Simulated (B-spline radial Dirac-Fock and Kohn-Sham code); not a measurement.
**Diagram lines of Ds¹⁹⁺**

System: Ds¹⁹⁺ in the configuration [Rn] 5f5 (tabulated as the ground configuration, which this calculation does not bear out).

Method: Dirac-Fock (average of configuration) total-energy differences with a finite nucleus, the Breit interaction including its frequency dependence, and self-energy and vacuum-polarisation corrections. Computed with an atomic code on a B-spline grid. A line energy is the difference of two single-hole energies; the list is a selection of electric-dipole transitions between resolved j subshells. The model has no electron correlation.

| line | energy (eV) | wavelength (Å) |
| --- | --- | --- |
| Kβ2' | 179760.6 | 0.068972 |
| Kβ2'' | 179091.3 | 0.069230 |
| Kβ1 | 174622.2 | 0.071001 |
| Kβ3 | 172281.5 | 0.071966 |
| Kα1 | 155587.5 | 0.079688 |
| Kα2 | 145934.5 | 0.084959 |
| Lγ4 | 36421.3 | 0.34042 |
| Lγ6 | 35512.1 | 0.34913 |
| Lγ3 | 34902.4 | 0.35523 |
| Lγ2 | 34233.1 | 0.36218 |
| Lγ1 | 34200.8 | 0.36252 |
| Lγ5 | 32913.9 | 0.37669 |
